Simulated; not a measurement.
input.yaml

```yaml
crystal:
  periodic: [false, false, false]
  atoms:
    - { symbol: B, position_ang: [-0.641766, 0.924441, -0.206405] }
    - { symbol: B, position_ang: [0.398137, -0.403706, -0.287697] }
    - { symbol: O, position_ang: [1.033867, -0.847506, 0.845694] }
    - { symbol: F, position_ang: [0.67813, -1.011804, -1.442862] }
    - { symbol: H, position_ang: [-1.813471, 0.802385, 0.028834] }
    - { symbol: H, position_ang: [-0.246803, 2.051803, -0.315462] }
    - { symbol: H, position_ang: [0.591906, -1.515621, 1.377897] }
basis:
  gaussian: { orbitals: "6-31G*" }
hamiltonian:
  xc: pbe0
  dispersion: d4
md:
  timestep: 0.5
  n_steps: 200
  ensemble: nve
  temperature: 300.0
  initial_velocities: maxwell_boltzmann
  seed: 10854
```

Launched with:

```bash
$ dft run input.yaml --threads 1 --pin off --max-ram 2048MiB --backend cpu --events-out ev --progress --plain --runs-dir out
```

Hardware: 1 thread of Intel(R) Xeon(R) 6975P-C (Granite Rapids) (shared host).

Roughly how long does this run take, and how much memory?

3 min, with a peak of 0.24 GiB, for 201 ionic steps.
